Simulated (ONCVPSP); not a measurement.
## Scattering properties, ONCV potential for neptunium

ONCVPSP 4.0.1 input, shortened (lines: element, Z, core and valence counts, functional; n l f; lmax; l rc ep ncon nbas qcut; lloc lpopt rc5 dvloc0; l nproj debl; icmod fcfact rcfact), Wu-Cohen, scalar-relativistic:

```
  Np 93.00   13    5  -118130      upf
    1    0    2.00
    2    0    2.00
    2    1    6.00
    3    0    2.00
    3    1    6.00
    3    2   10.00
    4    0    2.00
    4    1    6.00
    4    2   10.00
    4    3   14.00
    5    0    2.00
    5    1    6.00
    5    2   10.00
    5    3    4.00
    6    0    2.00
    6    1    6.00
    6    2    1.00
    7    0    1.00
    3
    0    2.70    0.00    5    8    5.80
    1    1.85    0.00    3    8    3.80
    2    3.85    0.00    3    8    3.90
    3    1.35    0.00    4    7    9.20
    4    5    0.85    3.00
    0    2    4.00
    1    2    3.50
    2    2    0.50
    3    2    2.20
    0    0.00    0.00
```

The phase is arctan(r·R′/R) of the radial function R(r), unwrapped; energies in Ha, scanned from -4 to 5 Ha. A pole is an energy at which the radial function vanishes at the test radius. The pseudo phase is shifted by a multiple of π to meet the all-electron one at the reference energy, and phase errors are pseudo minus all-electron; the curves can meet again beyond the range given. Levels narrower than the energy grid can be missing from the lists of poles.

Q: For each channel, where are the poles, and over which energies does the pseudopotential scatter like the atom?

A:

```json
{"channel": "s", "radius (bohr)": "2.74", "reference energy (Ha)": "-0.35", "poles, all-electron": "-2.00, 1.58", "poles, pseudo": "-2.00, 1.51, 2.44", "unbroken range about the reference energy with phases within 0.05 rad": "below 2.0", "phase error 1 Ha above the reference energy (rad)": "-0.001"}
{"channel": "p", "radius (bohr)": "1.88", "reference energy (Ha)": "-1.11", "poles, all-electron": "0.68", "poles, pseudo": "0.68", "unbroken range about the reference energy with phases within 0.05 rad": "below 4.0", "phase error 1 Ha above the reference energy (rad)": "-0.000"}
{"channel": "d", "radius (bohr)": "3.90", "reference energy (Ha)": "-0.29", "poles, all-electron": "-0.15, 1.41, 3.89", "poles, pseudo": "-0.15, 1.39, 2.55", "unbroken range about the reference energy with phases within 0.05 rad": "below 1.9", "phase error 1 Ha above the reference energy (rad)": "-0.000"}
{"channel": "f", "radius (bohr)": "1.37", "reference energy (Ha)": "-0.38", "poles, all-electron": "1.65", "poles, pseudo": "1.65", "unbroken range about the reference energy with phases within 0.05 rad": "the whole range", "phase error 1 Ha above the reference energy (rad)": "+0.000"}
```

Note: ghosts flagged at negative energy: s at -556.1 eV, p at -197.2 eV, d at -2867.8 eV; GHOST(+) flagged for s at 66.3 eV. A true bound ghost makes a file unfit for plane-wave use.

Phases in the p channel:

```json
{"E (Ha)": "-3.98", "all-electron": "1.230", "pseudo": "1.228"}
{"E (Ha)": "-3.74", "all-electron": "1.201", "pseudo": "1.200"}
{"E (Ha)": "-3.50", "all-electron": "1.166", "pseudo": "1.164"}
{"E (Ha)": "-3.26", "all-electron": "1.120", "pseudo": "1.118"}
{"E (Ha)": "-3.02", "all-electron": "1.059", "pseudo": "1.057"}
{"E (Ha)": "-2.78", "all-electron": "0.974", "pseudo": "0.973"}
{"E (Ha)": "-2.54", "all-electron": "0.850", "pseudo": "0.848"}
{"E (Ha)": "-2.30", "all-electron": "0.655", "pseudo": "0.653"}
{"E (Ha)": "-2.06", "all-electron": "0.342", "pseudo": "0.340"}
{"E (Ha)": "-1.82", "all-electron": "-0.109", "pseudo": "-0.110"}
{"E (Ha)": "-1.58", "all-electron": "-0.572", "pseudo": "-0.572"}
{"E (Ha)": "-1.34", "all-electron": "-0.905", "pseudo": "-0.905"}
{"E (Ha)": "-1.10", "all-electron": "-1.114", "pseudo": "-1.113"}
{"E (Ha)": "-0.86", "all-electron": "-1.247", "pseudo": "-1.247"}
{"E (Ha)": "-0.62", "all-electron": "-1.339", "pseudo": "-1.339"}
{"E (Ha)": "-0.38", "all-electron": "-1.405", "pseudo": "-1.405"}
{"E (Ha)": "-0.14", "all-electron": "-1.455", "pseudo": "-1.456"}
{"E (Ha)": "0.10", "all-electron": "-1.496", "pseudo": "-1.496"}
{"E (Ha)": "0.34", "all-electron": "-1.530", "pseudo": "-1.530"}
{"E (Ha)": "0.58", "all-electron": "-1.559", "pseudo": "-1.560"}
{"E (Ha)": "0.82", "all-electron": "-1.586", "pseudo": "-1.586"}
{"E (Ha)": "1.06", "all-electron": "-1.610", "pseudo": "-1.611"}
{"E (Ha)": "1.30", "all-electron": "-1.634", "pseudo": "-1.635"}
{"E (Ha)": "1.54", "all-electron": "-1.658", "pseudo": "-1.658"}
{"E (Ha)": "1.78", "all-electron": "-1.682", "pseudo": "-1.682"}
{"E (Ha)": "2.02", "all-electron": "-1.708", "pseudo": "-1.708"}
{"E (Ha)": "2.26", "all-electron": "-1.736", "pseudo": "-1.736"}
{"E (Ha)": "2.50", "all-electron": "-1.768", "pseudo": "-1.768"}
{"E (Ha)": "2.74", "all-electron": "-1.807", "pseudo": "-1.807"}
{"E (Ha)": "2.98", "all-electron": "-1.854", "pseudo": "-1.855"}
{"E (Ha)": "3.22", "all-electron": "-1.916", "pseudo": "-1.918"}
{"E (Ha)": "3.46", "all-electron": "-2.001", "pseudo": "-2.007"}
{"E (Ha)": "3.70", "all-electron": "-2.127", "pseudo": "-2.143"}
{"E (Ha)": "3.94", "all-electron": "-2.325", "pseudo": "-2.367"}
{"E (Ha)": "4.18", "all-electron": "-2.655", "pseudo": "-2.760"}
{"E (Ha)": "4.42", "all-electron": "-3.143", "pseudo": "-3.328"}
{"E (Ha)": "4.66", "all-electron": "-3.634", "pseudo": "-3.819"}
{"E (Ha)": "4.90", "all-electron": "-3.966", "pseudo": "-4.113"}
```

The phases are scanned on a grid, which can step over a narrow ghost, so a range of agreement may be shorter than given.

Cost: the ONCVPSP run behind this took 8.6 s of wall time on one thread (processor not recorded).
